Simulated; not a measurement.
## Molecular dynamics of C2H7NO2Si

input.yaml

```yaml
crystal:
  periodic: [false, false, false]
  atoms:
    - { symbol: O, position_ang: [-1.351582, 2.215714, -0.510348] }
    - { symbol: C, position_ang: [-1.691522, 0.940439, 0.110218] }
    - { symbol: "N", position_ang: [-0.428456, 0.089364, 0.433956] }
    - { symbol: C, position_ang: [0.181626, -0.381279, -0.633954] }
    - { symbol: Si, position_ang: [1.729082, -1.362469, -0.179656] }
    - { symbol: O, position_ang: [1.754906, -1.265977, 1.530452] }
    - { symbol: H, position_ang: [-0.831579, 2.682102, 0.2442] }
    - { symbol: H, position_ang: [-2.243899, 1.060259, 1.073037] }
    - { symbol: H, position_ang: [-2.34034, 0.401214, -0.616177] }
    - { symbol: H, position_ang: [-0.19293, -0.210068, -1.66648] }
    - { symbol: H, position_ang: [2.906366, -0.77137, -0.789377] }
    - { symbol: H, position_ang: [1.627215, -2.727936, -0.66163] }
    - { symbol: H, position_ang: [0.901514, -0.704693, 1.680559] }
magnetization:
  spin_polarized: true
basis:
  gaussian: { orbitals: STO-3G }
hamiltonian:
  xc: b3lyp
md:
  timestep: 0.25
  n_steps: 120
  ensemble: nve
  temperature: 2000.0
  initial_velocities: maxwell_boltzmann
  seed: 782757
```

Run as:

```bash
$ dft run input.yaml --threads 1 --pin off --max-ram 2048MiB --backend cpu --events-out ev --progress --plain --runs-dir out
```

It starts from a relaxed structure.

Output, in part (one step line in 3, the closing report, with atoms numbered from 0):

```
md step     0: t =     0.00 fs  T =  2000.0 K  F+E_penalty+E_count = -15454.60434382 eV  E_kin = 2.843720 eV  conserved = -15451.76062384 eV  (28 SCF iters)
md step     3: t =     0.75 fs  T =  1935.7 K  F+E_penalty+E_count = -15454.51273265 eV  E_kin = 2.752323 eV  conserved = -15451.76040984 eV  (31 SCF iters)
md step     6: t =     1.50 fs  T =  1768.4 K  F+E_penalty+E_count = -15454.27402511 eV  E_kin = 2.514355 eV  conserved = -15451.75967001 eV  (31 SCF iters)
md step     9: t =     2.25 fs  T =  1566.9 K  F+E_penalty+E_count = -15453.98694778 eV  E_kin = 2.227866 eV  conserved = -15451.75908141 eV  (31 SCF iters)
md step    12: t =     3.00 fs  T =  1386.8 K  F+E_penalty+E_count = -15453.73097930 eV  E_kin = 1.971901 eV  conserved = -15451.75907814 eV  (31 SCF iters)
md step    15: t =     3.75 fs  T =  1234.1 K  F+E_penalty+E_count = -15453.51388339 eV  E_kin = 1.754664 eV  conserved = -15451.75921933 eV  (32 SCF iters)
md step    18: t =     4.50 fs  T =  1098.0 K  F+E_penalty+E_count = -15453.32024548 eV  E_kin = 1.561143 eV  conserved = -15451.75910295 eV  (29 SCF iters)
md step    21: t =     5.25 fs  T =   987.4 K  F+E_penalty+E_count = -15453.16278253 eV  E_kin = 1.403920 eV  conserved = -15451.75886269 eV  (25 SCF iters)
md step    24: t =     6.00 fs  T =   923.9 K  F+E_penalty+E_count = -15453.07230455 eV  E_kin = 1.313592 eV  conserved = -15451.75871245 eV  (26 SCF iters)
md step    27: t =     6.75 fs  T =   921.7 K  F+E_penalty+E_count = -15453.06920701 eV  E_kin = 1.310480 eV  conserved = -15451.75872738 eV  (26 SCF iters)
md step    30: t =     7.50 fs  T =   980.1 K  F+E_penalty+E_count = -15453.15247278 eV  E_kin = 1.393603 eV  conserved = -15451.75886952 eV  (26 SCF iters)
md step    33: t =     8.25 fs  T =  1085.7 K  F+E_penalty+E_count = -15453.30279347 eV  E_kin = 1.543683 eV  conserved = -15451.75911020 eV  (32 SCF iters)
md step    36: t =     9.00 fs  T =  1214.4 K  F+E_penalty+E_count = -15453.48615660 eV  E_kin = 1.726706 eV  conserved = -15451.75945052 eV  (32 SCF iters)
md step    39: t =     9.75 fs  T =  1333.4 K  F+E_penalty+E_count = -15453.65575403 eV  E_kin = 1.895941 eV  conserved = -15451.75981285 eV  (29 SCF iters)
md step    42: t =    10.50 fs  T =  1409.0 K  F+E_penalty+E_count = -15453.76336229 eV  E_kin = 2.003367 eV  conserved = -15451.75999515 eV  (32 SCF iters)
md step    45: t =    11.25 fs  T =  1426.4 K  F+E_penalty+E_count = -15453.78787521 eV  E_kin = 2.028094 eV  conserved = -15451.75978142 eV  (32 SCF iters)
md step    48: t =    12.00 fs  T =  1406.0 K  F+E_penalty+E_count = -15453.75854633 eV  E_kin = 1.999166 eV  conserved = -15451.75937988 eV  (33 SCF iters)
md step    51: t =    12.75 fs  T =  1382.6 K  F+E_penalty+E_count = -15453.72515567 eV  E_kin = 1.965829 eV  conserved = -15451.75932638 eV  (33 SCF iters)
md step    54: t =    13.50 fs  T =  1360.7 K  F+E_penalty+E_count = -15453.69437693 eV  E_kin = 1.934767 eV  conserved = -15451.75960945 eV  (32 SCF iters)
md step    57: t =    14.25 fs  T =  1315.8 K  F+E_penalty+E_count = -15453.63060640 eV  E_kin = 1.870882 eV  conserved = -15451.75972454 eV  (35 SCF iters)
md step    60: t =    15.00 fs  T =  1235.4 K  F+E_penalty+E_count = -15453.51603441 eV  E_kin = 1.756520 eV  conserved = -15451.75951464 eV  (33 SCF iters)
md step    63: t =    15.75 fs  T =  1136.1 K  F+E_penalty+E_count = -15453.37457993 eV  E_kin = 1.615395 eV  conserved = -15451.75918523 eV  (27 SCF iters)
md step    66: t =    16.50 fs  T =  1048.2 K  F+E_penalty+E_count = -15453.24926812 eV  E_kin = 1.490356 eV  conserved = -15451.75891221 eV  (27 SCF iters)
md step    69: t =    17.25 fs  T =   998.3 K  F+E_penalty+E_count = -15453.17824630 eV  E_kin = 1.419498 eV  conserved = -15451.75874821 eV  (27 SCF iters)
md step    72: t =    18.00 fs  T =  1002.8 K  F+E_penalty+E_count = -15453.18461942 eV  E_kin = 1.425880 eV  conserved = -15451.75873940 eV  (27 SCF iters)
md step    75: t =    18.75 fs  T =  1061.5 K  F+E_penalty+E_count = -15453.26830801 eV  E_kin = 1.509327 eV  conserved = -15451.75898112 eV  (27 SCF iters)
md step    78: t =    19.50 fs  T =  1149.9 K  F+E_penalty+E_count = -15453.39450034 eV  E_kin = 1.635018 eV  conserved = -15451.75948230 eV  (33 SCF iters)
md step    81: t =    20.25 fs  T =  1220.8 K  F+E_penalty+E_count = -15453.49580339 eV  E_kin = 1.735816 eV  conserved = -15451.75998696 eV  (30 SCF iters)
md step    84: t =    21.00 fs  T =  1230.1 K  F+E_penalty+E_count = -15453.50907116 eV  E_kin = 1.749033 eV  conserved = -15451.76003825 eV  (33 SCF iters)
md step    87: t =    21.75 fs  T =  1177.8 K  F+E_penalty+E_count = -15453.43417526 eV  E_kin = 1.674729 eV  conserved = -15451.75944647 eV  (33 SCF iters)
md step    90: t =    22.50 fs  T =  1120.3 K  F+E_penalty+E_count = -15453.35176012 eV  E_kin = 1.592956 eV  conserved = -15451.75880363 eV  (32 SCF iters)
md step    93: t =    23.25 fs  T =  1115.6 K  F+E_penalty+E_count = -15453.34510518 eV  E_kin = 1.586234 eV  conserved = -15451.75887090 eV  (32 SCF iters)
md step    96: t =    24.00 fs  T =  1159.8 K  F+E_penalty+E_count = -15453.40840998 eV  E_kin = 1.649012 eV  conserved = -15451.75939805 eV  (32 SCF iters)
md step    99: t =    24.75 fs  T =  1205.7 K  F+E_penalty+E_count = -15453.47402377 eV  E_kin = 1.714333 eV  conserved = -15451.75969057 eV  (32 SCF iters)
md step   102: t =    25.50 fs  T =  1222.3 K  F+E_penalty+E_count = -15453.49751437 eV  E_kin = 1.737901 eV  conserved = -15451.75961374 eV  (32 SCF iters)
md step   105: t =    26.25 fs  T =  1212.2 K  F+E_penalty+E_count = -15453.48296669 eV  E_kin = 1.723594 eV  conserved = -15451.75937221 eV  (32 SCF iters)
md step   108: t =    27.00 fs  T =  1196.5 K  F+E_penalty+E_count = -15453.46039161 eV  E_kin = 1.701267 eV  conserved = -15451.75912436 eV  (31 SCF iters)
md step   111: t =    27.75 fs  T =  1198.7 K  F+E_penalty+E_count = -15453.46328658 eV  E_kin = 1.704346 eV  conserved = -15451.75894067 eV  (25 SCF iters)
md step   114: t =    28.50 fs  T =  1236.1 K  F+E_penalty+E_count = -15453.51643218 eV  E_kin = 1.757537 eV  conserved = -15451.75889482 eV  (32 SCF iters)
md step   117: t =    29.25 fs  T =  1312.2 K  F+E_penalty+E_count = -15453.62481850 eV  E_kin = 1.865738 eV  conserved = -15451.75908029 eV  (33 SCF iters)
md step   120: t =    30.00 fs  T =  1408.7 K  F+E_penalty+E_count = -15453.76244235 eV  E_kin = 2.002952 eV  conserved = -15451.75949055 eV  (30 SCF iters)
Total energy: -15453.76264992 eV, -567.9153024481 hartree
Atom 0 at    -1.578818     2.028918    -0.856168 Å, force     0.873401    -1.459654     1.815727 eV/Å
Atom 1 at    -1.574779     1.121401     0.376994 Å, force    -1.420994     0.633852    -2.787876 eV/Å
Atom 2 at    -0.527250     0.061637     0.492781 Å, force     1.833793    -1.156778     1.989547 eV/Å
Atom 3 at     0.401539    -0.106176    -0.421447 Å, force    -2.778080     2.622947    -2.822391 eV/Å
Atom 4 at     1.771149    -1.305215    -0.206467 Å, force     2.175165    -2.732060    -0.120867 eV/Å
Atom 5 at     1.671899    -1.562428     1.464436 Å, force    -0.434755    -0.034887     0.646778 eV/Å
Atom 6 at    -0.741167     2.519929    -0.504434 Å, force     0.005718     0.766085    -1.058617 eV/Å
Atom 7 at    -1.554251     1.829836     1.207133 Å, force     0.385168    -0.116169     1.297256 eV/Å
Atom 8 at    -2.533802     0.568687     0.409131 Å, force    -0.310427     0.041597    -0.073034 eV/Å
Atom 9 at     0.167087     0.505332    -1.357932 Å, force     1.060382    -0.474117     0.414497 eV/Å
Atom 10 at     3.183637    -0.878442    -0.408001 Å, force    -1.027185     0.237233    -0.461737 eV/Å
Atom 11 at     1.664148    -2.667747    -0.925525 Å, force    -0.230972     1.818079     0.425080 eV/Å
Atom 12 at     0.754153    -1.122243     1.599046 Å, force    -0.131215    -0.146127     0.735635 eV/Å
Dipole moment:    -0.068639     0.336596    -0.204522 e Å
```

The run went to its last step. The conserved energy stayed within 0.15 meV per atom of its start (net change 0.087 meV per atom), so the integration is sound. A run of 0.03 ps of so small a system gives no equilibrium averages. Limits of this set-up: minimal basis.

The same pairs are bonded in the first frame and the last. Pairs count as bonded within 1.25 times the sum of covalent radii (0.12 Å more for H–H).

Last frame:

```xyz
13
Properties=species:S:1:pos:R:3
O -1.579 2.029 -0.856
C -1.575 1.121 0.377
N -0.527 0.062 0.493
C 0.402 -0.106 -0.421
Si 1.771 -1.305 -0.206
O 1.672 -1.562 1.464
H -0.741 2.520 -0.504
H -1.554 1.830 1.207
H -2.534 0.569 0.409
H 0.167 0.505 -1.358
H 3.184 -0.878 -0.408
H 1.664 -2.668 -0.925
H 0.754 -1.122 1.599
```

Run time: 11 min on 1 CPU thread of a shared host.
